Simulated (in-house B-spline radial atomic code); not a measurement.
Binding energies in the bohrium ion Bh⁶⁴⁺

NIST's tabulated ground configuration is [Kr] 4d7; each binding energy is the energy of the ion with one electron taken from that subshell, relaxed, less that of the parent. Computed with a radial B-spline atomic code at the basis-set limit: Dirac-Hartree-Fock, average of configuration, Fermi nucleus of rms radius 5.97332 fm. Energies include first-order Breit, QED and recoil terms.

| subshell | X-ray name | binding energy (eV) | -ε (eV) | relaxation (eV) |
| --- | --- | --- | --- | --- |
| 2s | L1 | 37582.5 | 37813.6 | 33.8 |
| 2p1/2 | L2 | 36541.6 | 36786.3 | 40.9 |
| 3s | M1 | 12704.8 | 12760.0 | 9.7 |
| 3p1/2 | M2 | 12233.8 | 12291.2 | 11.1 |
| 3p3/2 | M3 | 10186.6 | 10217.5 | 8.1 |
| 4s | N1 | 5829.7 | 5846.2 | 1.7 |
| 4p1/2 | N2 | 5606.8 | 5623.4 | 1.9 |
| 4p3/2 | N3 | 4929.2 | 4937.7 | 1.3 |
| 4d | N4,5 | 4534.5 | 4540.1 | 1.5 |

Relaxation = -ε minus the binding energy without Breit, QED and recoil terms.

Emission lines follow as differences of binding energies, with λ = 12398.42 eV·Å / E:

| line | holes | energy (eV) | wavelength (Å) |
| --- | --- | --- | --- |
| L1-M3 | 2s → 3p3/2 | 27395.9 | 0.45256 |

Timing: 19 timed runs behind this took 0.65 to 0.86 s of wall time each (median 0.78 s), on one thread (processor not recorded).
